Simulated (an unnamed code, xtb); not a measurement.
One start relaxed at several levels (xtb for GFN2-xTB, else the unnamed code in def2-TZVP with def2 ECPs; correlated levels with the program's default frozen cores; the unnamed code runs restricted): Te3, start arrangement: planar ring.

```xyz
3

Te    -0.0832     1.1596    -1.0644
Te    -1.2546    -0.3446     0.8897
Te     1.3378    -0.8150     0.1747
```
Charge 0, spin multiplicity 1.

MP2 started from a stationary point reached with PBE0-D3(BJ)/def2-TZVP with def2 ECPs. Bonds are judged by distance (1.2 times the sum of covalent radii, 1.32 for bridging hydrogen, 1.5 where pieces are held stiffly; atoms across a flat four-ring of two O, N, S or halogen bridges, and doubly bridged s-block atoms, are not joined).

```tsv
level	first stationary point	lowering from it (kcal/mol)	final structure	point group	Te–Te bonds (Å)	lowest mode (cm⁻¹)	rough cost (core-s, shared machine)
GFN2-xTB	minimum	0.0	network as at the start; planar, 3 bonds (3 Te with 2 neighbours) [te]1[te][te]1	D3h	2.724	190	-
PBE0-D3(BJ)	minimum	0.0	network as at the start; planar, 3 bonds (3 Te with 2 neighbours) [te]1[te][te]1	D3h	2.729	180	60
MP2	minimum	0.0	network as at the start; planar, 3 bonds (3 Te with 2 neighbours) [te]1[te][te]1	D3h	…	…	200 (from a pre-relaxed start)
```

Question: Estimate the withheld MP2 entries.

Answer: 
- MP2, Te–Te bonds (Å): 2.720
- MP2, lowest mode (cm⁻¹): 178

Spin–orbit coupling is left out, which matters for heavy atoms. The multiplicity was held at 1; other spin states were not compared, and one may lie lower.
